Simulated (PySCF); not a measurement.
Electron correlation in In²⁺ (indium, charge +2)

[Kr] 4d10 5p1, 2P determinant (an excited configuration). Computed with PySCF 2.14 in Sapporo-DKH3-DZP-2012 (7s6p4d1f, 52 functions), with scalar relativity by spin-free X2C-1e. Frozen: [Ar] 3d10; 19 electrons correlated.

| level | correlation energy (mhartree) |
| --- | --- |
| CCSD | -448.78 |
| (T) | -4.05 |
| CCSD(T) | -452.83 |

Diagnostics: T1 = 0.0041, D1 = 0.0198, largest double amplitude 0.027.

Task: Is a single reference adequate?

Result: Yes, within this model without spin-orbit coupling: T1 lies below 0.03 and no double amplitude reaches 0.07.
